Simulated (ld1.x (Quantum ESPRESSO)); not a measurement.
Results of a calculation; reference values are marked as such.
Pseudopotentials across the periodic table

Generated with ld1.x 7.5 (TM, RRKJ, ultrasoft, PAW), atompaw 4.2 or ONCVPSP 4.0.1. The cutoff is in Ry: for ld1.x and atompaw files where the sum of valence levels is converged to 10 mRy in a Bessel basis, for ONCV files where the hardest occupied wave has 1 mHa per electron of residual kinetic energy. The error is the largest all-electron minus pseudo excitation energy over each file’s own test configurations (ionisations up to +4, promotions, holes and added fractions of an electron), all of which were solved. The labels leave out finer settings (local radius, basis sizes, second energies), which also bear on the numbers. Spin-polarised tests are not counted. The rows are a selection from randomly drawn settings: files with unsolved tests, undetermined cutoffs or missed reference levels are left out.

A true bound ghost makes a file unfit for plane-wave use even where its test errors are small: the radial tests pick states by their node count and pass the ghost by.

| element | potential | cutoff (Ry) | largest error (meV) | bound ghosts |
| --- | --- | --- | --- | --- |
| S | ultrasoft, LDA (PZ), scalar-relativistic, rc 1.60/1.55 (sp), local smoothed, core correction yes, reference 3s2 3p2 | 18 | +113 | none |
| Cr | TM, LDA (PZ), scalar-relativistic, rc 1.10/1.40/1.00/1.40 (spdf), local smoothed, core correction no, reference 3s2 3p6 3d4 4s0 4p0 | 180 | +321 | none |
| Zn | TM, PBE, fully relativistic, rc 1.80/0.85/1.35 (spd), local smoothed, core correction no, reference 3p6 3d10 4s2 4p0 | 180 | +69 | s |
| Se | TM, LDA (PZ), scalar-relativistic, rc 1.15/1.85/1.80 (spd), local smoothed, core correction yes, reference 4s1.75 4p4.25 | 70 | -145 | s |
| Cd | RRKJ, LDA (PZ), scalar-relativistic, rc 1.90/2.35/1.75 (spd), local s, core correction yes, reference 4d10 5s1 5p0 | 55 | -225 | none |
| Te | TM, PBEsol, scalar-relativistic, rc 1.80/1.50/1.45 (spd), local smoothed, core correction no, reference 5s2 5p3 | 100 | +47 | s, d, p |
| Po | TM, revPBE, scalar-relativistic, rc 1.98/3.12 (sp), local s, core correction no, reference 6s2 6p3 | 30 | -199 | d |

Problem. Fill in the row for As: ultrasoft, BP86, fully relativistic, rc 1.40/2.30/1.15 (spd), local smoothed, core correction no, reference 3d10 4s1 4p4.

Solution. cutoff 120 Ry, largest error +3.6 meV, bound ghosts: s.

Problem. Fill in the row for Se: RRKJ, LDA (PZ), scalar-relativistic, rc 1.15/1.25/1.35 (spd), local s, core correction yes, reference 4s2 4p3.5.

Solution. cutoff 90 Ry, largest error -113 meV, bound ghosts: d, p.

Cost: 9 timed runs behind this took 1.6 to 6.1 s of wall time each (median 3 s), on one thread (processor not recorded).
